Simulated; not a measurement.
Geometry optimisation, DFT PBEsol, scalar-relativistic, plane waves, PAW.

Input:

```yaml
crystal:
  lattice:
    - [10.04, 0.0, 0.0]
    - [-5.02, 8.694895, 0.0]
    - [0.0, 0.0, 13.0]
  atoms:
    - { symbol: B, position: [0.0, 0.0, 0.07692308] }
    - { symbol: "N", position: [0.16666667, 0.08333333, 0.07692308] }
    - { symbol: B, position: [0.0, 0.25, 0.07692308] }
    - { symbol: "N", position: [0.16666667, 0.33333334, 0.07692308] }
    - { symbol: B, position: [0.0, 0.5, 0.07692308] }
    - { symbol: "N", position: [0.16666667, 0.58333334, 0.07692308] }
    - { symbol: B, position: [0.0, 0.75, 0.07692308] }
    - { symbol: "N", position: [0.16666667, 0.83333334, 0.07692308] }
    - { symbol: B, position: [0.25, 0.0, 0.07692308] }
    - { symbol: "N", position: [0.41666667, 0.08333333, 0.07692308] }
    - { symbol: B, position: [0.25, 0.25, 0.07692308] }
    - { symbol: "N", position: [0.41666667, 0.33333334, 0.07692308] }
    - { symbol: B, position: [0.25, 0.5, 0.07692308] }
    - { symbol: "N", position: [0.41666667, 0.58333334, 0.07692308] }
    - { symbol: B, position: [0.25, 0.75, 0.07692308] }
    - { symbol: "N", position: [0.41666667, 0.83333334, 0.07692308] }
    - { symbol: B, position: [0.5, 0.0, 0.07692308] }
    - { symbol: "N", position: [0.66666667, 0.08333333, 0.07692308] }
    - { symbol: B, position: [0.5, 0.25, 0.07692308] }
    - { symbol: "N", position: [0.66666667, 0.33333334, 0.07692308] }
    - { symbol: B, position: [0.5, 0.5, 0.07692308] }
    - { symbol: "N", position: [0.66666667, 0.58333334, 0.07692308] }
    - { symbol: B, position: [0.5, 0.75, 0.07692308] }
    - { symbol: "N", position: [0.66666667, 0.83333334, 0.07692308] }
    - { symbol: B, position: [0.75, 0.0, 0.07692308] }
    - { symbol: "N", position: [0.91666667, 0.08333333, 0.07692308] }
    - { symbol: B, position: [0.75, 0.25, 0.07692308] }
    - { symbol: "N", position: [0.91666667, 0.33333334, 0.07692308] }
    - { symbol: B, position: [0.75, 0.5, 0.07692308] }
    - { symbol: "N", position: [0.91666667, 0.58333334, 0.07692308] }
    - { symbol: B, position: [0.75, 0.75, 0.07692308] }
    - { symbol: "N", position: [0.91666667, 0.83333334, 0.07692308] }
    - { symbol: C, position: [0.66666667, 0.08333333, 0.19153846] }
    - { symbol: O, position: [0.36111111, -0.11111111, 0.15461538] }
basis:
  ecutwfc: 420.0
kpoints:
  mp_grid: { grid: [1, 1, 1] }
hamiltonian:
  xc: pbesol
scf:
  occupations: { method: gaussian, width: 0.05 }
  lower_state_search: "off"
relax:
  f_tol: 0.03
  max_steps: 60
  adjacent_minimum: "off"
```

Launched with:

```bash
$ dft run input.yaml --threads 2 --pin off --max-ram 5120MiB --backend cpu --events-out ev --progress --plain --runs-dir out
```

Problem. Where does it end, and by what steps?

Solution. The forces met the threshold. The force dipped under the threshold on the way, but the program's further checks kept it going. Limits of this set-up: coarse k mesh, slab without dipole correction, no dispersion correction for a molecule that may bind weakly. After 43 steps the energy has fallen by 13.863 eV; O34 moved furthest, 3.22 Å. The start is strongly strained (largest force component 9 eV/Å), so its close contacts needn't be bonds. Parted: B15–O34, N16–O34, B17–O34, N18–C33. Joined: C33–O34.

```tsv
step	energy less start (eV)	largest force component (eV/Å)	accepted
0	0.0000	9.379	yes
2	-3.8778	2.261	yes
4	-5.0217	1.272	yes
6	-5.8445	1.044	yes
8	-7.5002	3.995	yes
10	-10.1678	3.713	yes
12	-11.1903	1.571	yes
14	-12.5562	2.631	yes
16	-13.5256	1.091	yes
18	-13.8055	0.254	yes
20	-13.8510	0.586	yes
22	-13.8568	0.105	yes
24	-13.8564	0.868	no
26	-13.8603	0.261	yes
28	-13.8612	0.007	yes
30	-13.8615	0.127	yes
32	-13.8618	0.069	yes
34	-13.8622	0.106	yes
36	-13.8612	0.524	no
38	-13.8627	0.125	yes
40	-13.8629	0.036	yes
42	-13.8630	0.039	yes
43	-13.8631	0.003	yes
```

```xyz
34
Lattice="10.0400 0.0000 0.0000 -5.0200 8.6949 0.0000 0.0000 0.0000 13.0000" Properties=species:S:1:pos:R:3
B -0.076 0.002 0.866
N 1.179 0.726 0.866
B -1.331 2.175 0.866
N -0.076 2.900 0.867
B -2.586 4.349 0.869
N -1.331 5.074 0.869
B -3.841 6.523 0.869
N -2.586 7.247 0.868
B 2.434 0.002 0.868
N 3.689 0.726 0.867
B 1.179 2.175 0.867
N 2.434 2.900 0.868
B -0.076 4.349 0.869
N 1.179 5.074 0.869
B -1.331 6.523 0.869
N -0.076 7.247 0.870
B 4.944 0.002 0.867
N 6.199 0.726 0.869
B 3.689 2.175 0.868
N 4.944 2.900 0.869
B 2.434 4.349 0.869
N 3.689 5.074 0.870
B 1.179 6.523 0.869
N 2.434 7.247 0.870
B 7.455 0.002 0.869
N 8.709 0.726 0.860
B 6.199 2.176 0.868
N 7.454 2.900 0.868
B 4.944 4.349 0.870
N 6.199 5.074 0.870
B 3.689 6.523 0.870
N 4.944 7.247 0.868
C 6.929 0.005 4.105
O 5.961 -0.298 4.611
```

Whether the end is a true minimum wasn't checked by a vibrational analysis.

The run took 100 s on 2 threads of Intel(R) Xeon(R) 6975P-C (Granite Rapids), on a shared host, peak memory 0.95 GiB.
